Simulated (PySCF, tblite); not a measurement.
Isomers of C8H9NSi. Computed with GFN2-xTB (tblite): harmonic, unscaled wavenumbers at the GFN2-xTB geometry, gas phase. This tight-binding method is rough: wavenumbers can miss measured ones by several per cent, in bad cases by 10 to 20. Modes of hydrogen on silicon can be 10 to 20 % off. One conformer each.

Electronic energies: PBE0/pcSseg-1 single points on the GFN2-xTB geometries (PySCF, gas phase).

| SMILES | electronic energy, lowest = 0 (kJ/mol) |
| --- | --- |
| C#C[Si@@H]1CC=C(C#N)CC1 | 64.7 |
| C=C1C=C(C)C([SiH2]C#N)=C1 | 0.0 |
| C#C/C(=C/C#N)C(=C)C[SiH3] | 228.2 |
| C#C[Si@@H]1CCC=C(C#N)C1 | 67.7 |
| C#C/C(=C\C#N)C(=C)C[SiH3] | 231.6 |
| C#C[SiH2]n1ccc(C=C)c1 | 58.0 |

Task: How do GFN2-xTB zero-point energies change the relative energies?

Result: 
```json
{"SMILES": "C=C1C=C(C)C([SiH2]C#N)=C1", "ZPE (kJ/mol)": "361.3", "of it from modes above 1550 cm⁻¹": "198.9", "electronic (kJ/mol)": "0.0", "with ZPE, lowest = 0 (kJ/mol)": "0.0", "lowest mode (cm⁻¹)": "33", "rings": "1"}
{"SMILES": "C#C[SiH2]n1ccc(C=C)c1", "ZPE (kJ/mol)": "361.1", "of it from modes above 1550 cm⁻¹": "191.9", "electronic (kJ/mol)": "58.0", "with ZPE, lowest = 0 (kJ/mol)": "57.8", "lowest mode (cm⁻¹)": "15i", "rings": "1"}
{"SMILES": "C#C[Si@@H]1CC=C(C#N)CC1", "ZPE (kJ/mol)": "369.8", "of it from modes above 1550 cm⁻¹": "195.7", "electronic (kJ/mol)": "64.7", "with ZPE, lowest = 0 (kJ/mol)": "73.2", "lowest mode (cm⁻¹)": "36", "rings": "1"}
{"SMILES": "C#C[Si@@H]1CCC=C(C#N)C1", "ZPE (kJ/mol)": "369.7", "of it from modes above 1550 cm⁻¹": "195.8", "electronic (kJ/mol)": "67.7", "with ZPE, lowest = 0 (kJ/mol)": "76.2", "lowest mode (cm⁻¹)": "40", "rings": "1"}
{"SMILES": "C#C/C(=C/C#N)C(=C)C[SiH3]", "ZPE (kJ/mol)": "348.3", "of it from modes above 1550 cm⁻¹": "199.3", "electronic (kJ/mol)": "228.2", "with ZPE, lowest = 0 (kJ/mol)": "215.2", "lowest mode (cm⁻¹)": "14", "rings": "0"}
{"SMILES": "C#C/C(=C\\C#N)C(=C)C[SiH3]", "ZPE (kJ/mol)": "347.8", "of it from modes above 1550 cm⁻¹": "199.5", "electronic (kJ/mol)": "231.6", "with ZPE, lowest = 0 (kJ/mol)": "218.1", "lowest mode (cm⁻¹)": "24", "rings": "0"}
```

The zero-point energies span 22.0 kJ/mol, from `C#C/C(=C\C#N)C(=C)C[SiH3]` to `C#C[Si@@H]1CC=C(C#N)CC1`. Slightly imaginary modes are left out of the zero-point energy: `C#C[SiH2]n1ccc(C=C)c1` 15.0i cm⁻¹. The order is unchanged.

Task: And how do the electronic energies of GFN2-xTB itself compare?

Result: `C=C1C=C(C)C([SiH2]C#N)=C1` 77.2; `C#C[SiH2]n1ccc(C=C)c1` 0.0; `C#C[Si@@H]1CC=C(C#N)CC1` 151.7; `C#C[Si@@H]1CCC=C(C#N)C1` 153.6; `C#C/C(=C/C#N)C(=C)C[SiH3]` 200.4; `C#C/C(=C\C#N)C(=C)C[SiH3]` 201.4 kJ/mol, lowest = 0. Against the energies above, taken from the same isomer `C=C1C=C(C)C([SiH2]C#N)=C1`, the largest difference is 135.2 kJ/mol.

Task: What do entropy and thermal enthalpy add at 298.15 K and 1 bar (rigid rotor, harmonic oscillator, one conformer each)?

Result: 
```json
{"SMILES": "C=C1C=C(C)C([SiH2]C#N)=C1", "point group": "C1", "symmetry number": "1", "S (J/(mol K))": "439.6", "H − H(0) (kJ/mol)": "32.41", "ZPE + H − H(0) − TS (kJ/mol)": "262.7"}
{"SMILES": "C#C[Si@@H]1CC=C(C#N)CC1", "point group": "C1", "symmetry number": "1", "S (J/(mol K))": "432.4", "H − H(0) (kJ/mol)": "31.50", "ZPE + H − H(0) − TS (kJ/mol)": "272.3"}
{"SMILES": "C#C[Si@@H]1CCC=C(C#N)C1", "point group": "C1", "symmetry number": "1", "S (J/(mol K))": "433.9", "H − H(0) (kJ/mol)": "31.60", "ZPE + H − H(0) − TS (kJ/mol)": "272.0"}
```

Not tabulated: `C#C[SiH2]n1ccc(C=C)c1` (lowest mode only 15i cm⁻¹); `C#C/C(=C/C#N)C(=C)C[SiH3]` (lowest mode only 14 cm⁻¹); `C#C/C(=C\C#N)C(=C)C[SiH3]` (lowest mode only 24 cm⁻¹).

Wall times with 19 atoms in the input: PBE0/pcSseg-1 NMR shielding in PySCF (6 runs), 85 s to 1.9 min each. They ran on one thread of Arm Neoverse N1. The times give a sense of scale. The hosts were shared with other jobs.
